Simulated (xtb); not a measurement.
xtb input (GFN2-xTB):

```bash
xtb mol.xyz --gfn 2 --ohess tight --chrg 1 --uhf 0
```
mol.xyz:
```
3

O     -0.20357652     0.01245251     0.03769037
Si     1.34694800     0.04497297    -0.02720550
H     -1.12596793     0.01633012     0.02048389
```

End of the output:

```
optimized geometry written to: xtbopt.xyz

           -------------------------------------------------
          | TOTAL ENERGY               -5.874106044811 Eh   |
          | TOTAL ENTHALPY             -5.857540896786 Eh   |
          | TOTAL FREE ENERGY          -5.882377970614 Eh   |
          | GRADIENT NORM               0.000492864982 Eh/α |
          | HOMO-LUMO GAP               5.262987491693 eV   |
           -------------------------------------------------

------------------------------------------------------------------------
------------------------------------------------------------------------
 total:
 SCF:
 ANC optimizer:
 analytical hessian:
```

It need not be the lowest isomer of its formula.
